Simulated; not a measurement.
The numbers below are computed, except where a source is named.
All-electron atom: Nb26+ in [Ne] 3s1 3p4 (not the ground configuration).

Code: a radial shooting solver on a logarithmic mesh with Libxc functionals. Model: scalar-relativistic Kohn-Sham, PBE, spin-unpolarised, spherical densities, finite nucleus; Fermi nuclear charge, rms radius 4.324 fm.

Energy parts (eV):
| part | energy |
|---|---|
| total | -91246.086 |
| kinetic | 94295.128 |
| electron-nucleus | -199435.443 |
| Hartree | 16048.373 |
| exchange-correlation | -2154.144 |

Orbitals (lengths in bohr, moments of r in powers of bohr):
orbital  occ.  eigenvalue (eV)      <r^4>
1s          2        -20045.57  7.979e-06
2s          2        -3827.434   0.001395
2p          6        -3555.801  0.0009871
3s          1        -1420.225    0.04319
3p          4        -1333.105    0.04127
3d          0        -1216.093    0.02898
4s          0        -728.1145     0.5190

The highest occupied level is 3p at -1333.1 eV. The density falls to 0.001 e/bohr^3 at r = 1.04 bohr. The electron density at the nucleus is 8.36e+04 e/bohr^3 (large components only).

Time and hardware: the calculation behind this took 0.06 s on one thread (processor not recorded).
